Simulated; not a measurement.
# A rate constant, worked out

An elementary step of C$_{3}$H$_{10}$Si, closed shell (C₃H₁₀Si (CC(C)[SiH3]) → C₃H₆ (C=CC) + SiH₄; Si–C, C–H broken or loosened, Si–H formed or tightened). The start structure is the reactant molecule, and the electronic barrier above it is 3.603 eV by CCSD(T) at an estimated basis limit (MP2 extrapolated from triple and quadruple zeta, plus CCSD(T) − MP2 in triple zeta). Computed with an electronic-structure code (basis: def2-TZVPP and def2-QZVPP); correlated methods freeze the cores. Extrapolation: Hartree–Fock as exp(−7.88 √X), correlation as X^−2.97. Harmonic wavenumbers at PBE0-D4/def2-TZVP, in cm⁻¹:

Start: 139, 215, 223, 227, 283, 355, 584, 638, 683, 909, 924, 925, 945, 945, 987, 1029, 1118, 1188, 1264, 1322, 1393, 1413, 1478, 1487, 1497, 1499, 2206, 2212, 2214, 3026, 3030, 3032, 3095, 3097, 3113, 3115.

Saddle: 1087i, 192, 233, 293, 360, 399, 432, 530, 671, 812, 825, 887, 942, 966, 1050, 1075, 1089, 1136, 1199, 1242, 1281, 1396, 1425, 1477, 1486, 1521, 1815, 2019, 2111, 2160, 3036, 3103, 3132, 3139, 3186, 3235.

(1) Work out the transition-state-theory rate constant at 900 K from these numbers alone (harmonic vibrations; rotation, path degeneracy and anharmonicity left out), and the Wigner tunnelling factor. Use 1 cm⁻¹ = 1.2398 × 10⁻⁴ eV and k_B = 8.617 × 10⁻⁵ eV/K.

T1 diagnostic: at most 0.016.

Results:

(1) Zero-point energies, half the sums: start 51810/2 cm⁻¹ = 3.2118 eV; saddle, real modes only, 49855/2 cm⁻¹ = 3.0906 eV.
Barrier with zero-point energy: 3.603 + 3.0906 − 3.2118 = 3.4818 eV.
k_BT = 0.07756 eV, so the barrier is 44.89 k_BT.
Vibrational partition functions from the zero-point level, ln q = −Σ ln(1 − exp(−hν/k_BT)): start 11.543, saddle 10.066.
k = (k_BT/h) exp(ln q‡ − ln q) exp(−E0/k_BT), with log₁₀(k_BT/h in s⁻¹) = 13.27: log₁₀ k = 13.27 + (-1.477 − 44.89)/2.3026 = -6.87, so k ≈ 1 × 10^(-7) s⁻¹.
Wigner factor: 1 + (hν‡/k_BT)²/24 = 1 + (1.74)²/24 = 1.13. A change of 1 kcal/mol (0.043 eV) in the barrier would change k by a factor of 1.7 at this temperature.

For scale, one of the runs: CCSD(T)/def2-TZVPP, 275 basis functions, launched by `dft run in.yaml --threads 4 --pin off --events-out ev --progress --plain --max-ram 9574MiB`. Hardware: 4 CPU threads of an Arm Neoverse V2, shared host. Wall time 2.9 min; peak host memory 7.4 GiB.
